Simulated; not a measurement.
NTi (SMILES [N]#[Ti]), doublet (typed; the unrestricted solution is spin-contaminated), at a GFN2-xTB geometry (such geometries of metal compounds can be far from the true shape), with bond 2-1 at 1.8 times its length.

The program was given this input:
Input:
```yaml
crystal:
  periodic: [false, false, false]
  atoms:
    - {symbol: Ti, position_ang: [-0.00000000, -0.00000000, -0.41370624]}
    - {symbol: N, position_ang: [0.00000000, 0.00000000, 2.67136031]}
basis:
  gaussian:
    orbitals: def2-SV_P_.json
hamiltonian:
  xc: hf
magnetization: {spin_polarized: true, initial_magnetization: 1}
scf: {lower_state_search: standard}
```
The basis file holds def2-SV(P) in the JSON format of the Basis Set Exchange.

Task: Give the <S^2> at the level HF/def2-SV(P) run with an electronic-structure code.

Result: 2.817

Task: What is the computed total energy (HF/def2-SV(P))?

Result: -902.6140 Eh

Task: Give the number of basis functions at the level HF/def2-SV(P).

Result: 38
